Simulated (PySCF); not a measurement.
PySCF was given this input:
```python
from pyscf import gto, scf, mp

mol = gto.M(
    atom='''
F    -0.86134566   -0.63254016   -1.02874238
C    -0.35035604   -0.00774362    0.01889747
F    -0.84407447    1.21875581    0.05006863
F    -0.74576507   -0.64039210    1.11088556
Cl    1.42134135    0.03141469   -0.07666418
''',
    basis='pcseg-0',
    verbose=4,
)

mf = scf.RHF(mol)
mf.kernel()

pt = mp.MP2(mf, frozen=9)
pt.kernel()
print('E(MP2) = %.10f' % pt.e_tot)
```

Problem. Predict the SCF-reference HOMO-LUMO gap from MP2/pcseg-0 run with PySCF.

Solution. 18.89 eV

Problem. Estimate the number of basis functions that MP2/pcseg-0 returns for this input.

Solution. 49

Problem. What is the computed total energy (MP2/pcseg-0)?

Solution. -794.5818 Eh

Problem. Estimate the SCF-reference HOMO energy that MP2/pcseg-0 returns for this input.

Solution. -14.35 eV

Problem. What is the computed SCF-reference Mulliken (on the basis functions themselves) charges in atom order (MP2/pcseg-0)?

Solution. F1 -0.40, C2 1.15, F3 -0.40, F4 -0.40, Cl5 0.04

Problem. Give the MP2 correlation energy at the level MP2/pcseg-0.

Solution. -0.5117 Eh
